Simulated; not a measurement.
Rn+, 85 electrons, occupied as [Xe] 4f14 5d9.5 6s2 6p5.5 (fractional occupations, a model configuration). All-electron calculation, Dirac Kohn-Sham, BLYP, spin-unpolarised, spherical densities, point nucleus; open shells fill j = l - 1/2 first. Program: a radial shooting solver on a logarithmic mesh with Libxc functionals.

Normalised radial functions P(r) = r R(r) (large component), r in bohr:

```
   r/bohr * 5d5/2 (the largest magnitude, 1.1, reaches the edge; | marks zero)
 0.002278                             *
 0.003062                             *
  0.00415                             *
 0.005625                             *
 0.007623                             *
  0.01025                             *
  0.01389                             *
  0.01882                             |*
  0.02531                             | *
   0.0343                             |  *
  0.04649                             |    *
    0.063                             |       *
  0.08471                             |         *
   0.1148                             |        *
   0.1556                             |  *
   0.2092                       *     |
   0.2835               *             |
   0.3842                  *          |
   0.5207                             |   *
   0.7001                             |                   *
   0.9488                             |                          *
    1.286                             |                    *
    1.729                             |          *
    2.343                             |   *
    3.175                             |*
    4.303                             *
    5.786                             *
    7.841                             *
```

5d5/2: eigenvalue -55.547 eV, 2 radial nodes at r = 0.174, 0.485 bohr, <r> = 1.08 bohr, 90 % of the charge inside 1.60 bohr.

Time and hardware: the calculation behind this took 0.16 s (wall time) on one thread (processor not recorded).
